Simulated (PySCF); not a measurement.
Caution: the highest occupied level lies above zero: the isolated polyanion is unbound against loss of an electron, or held by its Coulomb barrier alone, so the level follows the basis.

B3LYP has the VWN-RPA correlation part, as in Gaussian. Delta-SCF ions had no search for a lower state. 

## [B6H6]2- (charge -2, multiplicity 1)

Level of theory: PySCF with B3LYP-D3(BJ)/def2-SVPD // PBE0-D3(BJ)/def2-SVPD.

```json
{
 "HOMO": "3.31 eV",
 "vertical detachment energy (Delta-SCF)": "-1.48 eV",
 "total_energy": "-152.6095 Ha",
 "cost": "about 120 core-seconds (a rough figure)"
}
```

```xyz
12

B      0.6071     0.3102    -1.0237
B     -0.6071    -0.3103     1.0237
B     -0.1942     1.1895     0.2453
B      0.1942    -1.1895    -0.2453
B     -1.0519    -0.0406    -0.6361
B      1.0519     0.0406     0.6361
H      1.2128     0.6198    -2.0452
H     -1.2128    -0.6198     2.0452
H     -0.3881     2.3764     0.4901
H      0.3880    -2.3764    -0.4901
H     -2.1015    -0.0811    -1.2708
H      2.1015     0.0811     1.2708
```
Charge -2, spin multiplicity 1.
